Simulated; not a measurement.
A nudged elastic band was laid between two geometries of GaH5N2O + H2 (11 atoms, charge 0, multiplicity 1).

Computed with RKS revPBE-D4/def2-SVP.

```
movable images  : 5
climbing image  : yes
spring          : 5.0 eV/Å²
optimiser       : quadratic models (default)
start path      : through a guess of the saddle point
force threshold : 0.05 eV/Å
iteration limit : 60
end points      : relaxed
```

Image 0:

```xyz
11
Properties=species:S:1:pos:R:3
Ga -0.035 -0.244 -0.227
O 0.097 -0.067 1.582
H -0.777 0.022 2.001
N 1.566 -0.115 -1.119
H 1.663 -0.547 -2.041
H 2.412 -0.289 -0.568
N -1.685 -0.214 -1.056
H -2.479 -0.615 -0.547
H -1.728 -0.528 -2.031
H 0.065 3.110 1.996
H 0.141 2.350 1.906
```

Image 6:

```xyz
11
Properties=species:S:1:pos:R:3
Ga 0.192 0.880 -0.309
O -0.118 0.083 1.784
H -0.962 -0.188 1.274
N 1.587 -0.039 -1.119
H 1.558 -1.062 -1.071
H 2.538 0.261 -0.882
N -1.508 -0.028 -0.403
H -1.539 -0.841 -1.032
H -2.313 0.561 -0.648
H 0.209 2.439 -0.083
H -0.407 0.797 2.383
```

**Question.** What changes between the two ends?

**Answer.** Bonds broken: H10–H11. Bonds formed: Ga1–H10, O2–H11. GaH5N2O + H2 becomes GaH7N2O.

**Question.** Give the energies along the band, and the barrier.

**Answer.** It converged. The highest image is number 3 of 0 to 6, 21.9 kcal/mol above the first end and 28.6 kcal/mol above the last; the last end lies 6.7 kcal/mol below the first. A vibrational analysis at the climbing image gives one clearly imaginary mode, 1021i cm⁻¹: a first-order saddle point. The orbitals stay closed-shell, which can raise the energy where a bond breaks towards radicals; this wasn't checked here.

```tsv
image	path coordinate (Å)	energy (kcal/mol)	H10–H11 (Å)	Ga1–H10 (Å)	O2–H11 (Å)
0	0.00	0.0	0.77	4.02	2.44
1	1.01	0.3	0.77	3.44	2.43
2	2.02	3.0	0.77	2.68	2.16
3	3.03	21.9	1.04	1.92	1.28
4	4.13	4.3	2.07	1.60	0.98
5	5.23	-2.4	2.60	1.58	0.98
6	6.32	-6.7	3.03	1.58	0.98
```

**Question.** What is the geometry of the highest image?

**Answer.** 
```xyz
11
Properties=species:S:1:pos:R:3
Ga -0.012 0.334 -0.174
O 0.021 0.086 1.833
H -0.868 -0.069 2.213
N 1.569 0.144 -1.120
H 1.751 -0.807 -1.461
H 2.400 0.456 -0.604
N -1.709 0.065 -0.850
H -2.389 -0.447 -0.283
H -1.782 -0.239 -1.825
H 0.170 2.028 0.706
H 0.087 1.312 1.460
```

**Question.** What are the harmonic wavenumbers there?

**Answer.** 1021i, 137, 139, 164, 197, 212, 296, 330, 452, 525, 544, 635, 674, 695, 776, 778, 817, 1357, 1486, 1497, 1625, 1810, 3441, 3472, 3539, 3574, 3676 cm⁻¹.

The run took 100 s on 4 threads of Arm Neoverse V2, with other jobs on the host, peak memory 0.14 GiB.
